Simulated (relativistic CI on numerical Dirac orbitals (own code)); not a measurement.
## Og25+: q coefficients and field-shift factors

Method of calculation: Dirac-Coulomb-Breit CI, separate exchange-only KLI orbitals for each configuration, derivatives by finite differences, unscaled Slater integrals, QED left out (own radial code, finite nucleus).

Configuration list (outside the closed core [Rn]): 5f⁷.

With x = (α/α₀)² − 1 an excitation energy changes as ω = ω₀ + qx; K = 2q/ω₀ is the relative enhancement. Terms are leading LS components, so labels can repeat. The field-shift factor is F = δν/δ⟨r²⟩ for the transition from the lowest level.

Lowest level 5f⁷ ⁴D°7/2.

| Level | ω₀ (cm⁻¹) | q (cm⁻¹) | K | F (GHz/fm²) |
| --- | --- | --- | --- | --- |
| 5f⁷ ⁸S°7/2 | 59499.1 | 73680 | 2.48 | 65.7 |
| 5f⁷ ⁴D°5/2 | 86618.2 | 70010 | 1.62 | 70.6 |
| 5f⁷ ⁴H°9/2 | 87552.7 | 67340 | 1.54 | 69 |
| 5f⁷ ⁴K°17/2 | 97153.5 | 67080 | 1.38 | 71.6 |
| 5f⁷ ⁴D°7/2 | 102479.2 | 77040 | 1.5 | 79.6 |
| 5f⁷ ²H°11/2 | 104439.6 | 69990 | 1.34 | 75.4 |
| 5f⁷ ²I°13/2 | 108475.8 | 68940 | 1.27 | 75.9 |
| 5f⁷ ⁶P°3/2 | 108479.3 | 80290 | 1.48 | 83.4 |
| 5f⁷ ²G°9/2 | 113087.2 | 69660 | 1.23 | 77.5 |
| 5f⁷ ⁴K°15/2 | 118718.9 | 73520 | 1.24 | 81.7 |
| 5f⁷ ⁴H°11/2 | 127316.4 | 71930 | 1.13 | 82.9 |
| 5f⁷ ⁴D°5/2 | 127794.5 | 77100 | 1.21 | 86.5 |
| 5f⁷ ⁴H°13/2 | 135398.0 | 70410 | 1.04 | 84 |
| 5f⁷ ⁴F°7/2 | 136323.0 | 100600 | 1.48 | 105 |
| 5f⁷ ⁴D°3/2 | 141718.9 | 81050 | 1.14 | 92.9 |
| 5f⁷ ²F°7/2 | 142534.7 | 107600 | 1.51 | 111 |
| 5f⁷ ⁴D°1/2 | 151410.6 | 79630 | 1.05 | 94.6 |
| 5f⁷ ⁴G°9/2 | 153962.4 | 79670 | 1.03 | 95.3 |
| 5f⁷ ⁶D°9/2 | 160560.7 | 137200 | 1.71 | 136 |
| 5f⁷ ⁶P°5/2 | 167962.1 | 140200 | 1.67 | 140 |
| 5f⁷ ⁶I°17/2 | 168078.1 | 142500 | 1.7 | 142 |
| 5f⁷ ⁶I°11/2 | 170527.7 | 142900 | 1.68 | 142 |
| 5f⁷ ⁶D°7/2 | 173240.9 | 147100 | 1.7 | 146 |

At this charge energies of transitions that change n are usually good to better than 1 %, and those within a shell (Δn = 0) to a few per cent. Terms inside the open d or f shell come out 10 to 20 % too wide with unscaled integrals.
